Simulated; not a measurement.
`C[N](C)[Sn]([F])([F])[F]` + `[AlH2][CH2][SiH3]` → `[F][Sn]([F])([F])[SiH3]` + `CN(C)[CH2][AlH2]`  (redistribution)

Isolated molecules relaxed with PBE0-D4/def2-TZVP; ΔE leaves out vibrations. CCSD(T)/CBS adds triple-zeta CCSD(T) − MP2 to the extrapolated MP2 energy (def2 sets, frozen cores). DFT in def2-TZVPP. Elements past krypton have def2 core potentials. For Sn outer-core shells are correlated without core-valence functions, which leaves a few kJ/mol of doubt a bond. One conformer a species, not always the lowest.

`C[N](C)[Sn]([F])([F])[F]`:

Z-matrix (Å, degrees):
```
C
N 1 1.451
H 1 1.096 2 108.7
H 1 1.099 2 113.3 3 -119.9
H 1 1.092 2 110.7 3 117.8
C 2 1.451 1 114.0 3 60.3
Sn 2 1.978 1 118.2 3 -154.2
H 6 1.099 2 113.3 1 59.7
H 6 1.096 2 108.7 1 -60.2
H 6 1.092 2 110.7 1 -178.0
F 7 1.901 2 118.9 1 -72.4
F 7 1.893 2 110.0 1 48.0
F 7 1.893 2 110.0 1 167.3
```

`[AlH2][CH2][SiH3]`:

Cartesian coordinates in Å:
```
Al -1.123 -0.981 -1.000
C -0.625 0.378 0.304
Si 1.215 0.521 0.578
H -1.239 -0.598 -2.536
H -1.395 -2.471 -0.525
H -0.989 1.357 -0.027
H -1.089 0.149 1.270
H 1.905 0.857 -0.699
H 1.770 -0.777 1.057
H 1.569 1.566 1.577
```

`[F][Sn]([F])([F])[SiH3]`:

```xyz
8

F     1.119    0.272    2.329
Sn   -0.182   -0.321    1.074
F    -0.232   -2.204    1.347
F    -1.824    0.277    1.826
Si    0.230    0.405   -1.347
H     1.537   -0.165   -1.739
H    -0.887   -0.150   -2.143
H     0.239    1.885   -1.347
```

`CN(C)[CH2][AlH2]`:

Z-matrix (Å, degrees):
```
C
N 1 1.441
H 1 1.094 2 110.2
H 1 1.107 2 112.7 3 -120.9
H 1 1.092 2 110.2 3 118.5
C 2 1.445 1 110.9 3 -174.8
C 2 1.451 1 111.7 3 59.6
H 6 1.092 2 109.9 1 176.4
H 6 1.106 2 112.5 1 -63.3
H 6 1.093 2 110.1 1 57.4
Al 7 1.967 2 115.5 1 -64.2
H 7 1.112 2 112.2 1 63.7
H 7 1.101 2 108.7 1 178.3
H 11 1.589 7 122.5 2 -2.3
H 11 1.591 7 117.7 2 179.4
```

| level | ΔE (kcal/mol) |
| --- | --- |
| BHLYP-D4 | 7.9 |
| CAM-B3LYP | 6.8 |

Q: What does CCSD(T)/CBS give? (An estimate is asked.)

A: the program gave: +10.1 kcal/mol. The listed levels differ from it by -2.2, -3.3 kcal/mol.

Largest T1 diagnostic among the species: 0.015.

From BLYP to BHLYP (50 % exact exchange), in def2-TZVPP and without D4, ΔE moves by +1.9 kcal/mol. Leaving LDA and LC-ωPBE aside and taking each functional with its dispersion term where it has one, the values, not all of them listed here, spread over 3.9 kcal/mol, from PBE-D4 to PBE-QIDH. LDA lies −2.7 kcal/mol from PBE without D4.

CCSD(T)/CBS has its own doubt, a few kJ/mol and more with outer-core shells, so smaller differences from it don't rank the levels.

Wall times of runs on species here (8 to 15 atoms): PBE-D4/def2-TZVPP single point (4 runs), 1.6 to 13 s each on 2 to 4 threads, plus one NVIDIA H100 GPU for one of the runs; BHLYP-D4/def2-TZVPP single point (4 runs), 1.7 to 10 s each on 2 to 4 threads, plus one NVIDIA H100 GPU for one of the runs; PBE0-D4/def2-TZVP relaxation (4 runs), 10 to 30 s each on 2 to 4 threads, plus one NVIDIA H100 GPU for one of the runs; PBE0-D4/def2-TZVP vibrational analysis (4 runs), 61 s to 5.3 min each on 2 to 4 threads, plus one NVIDIA H100 GPU for one of the runs. They ran on various AMD EPYC and Intel Xeon processors (where recorded). Some hosts and some GPUs were shared, and the program was a development build.
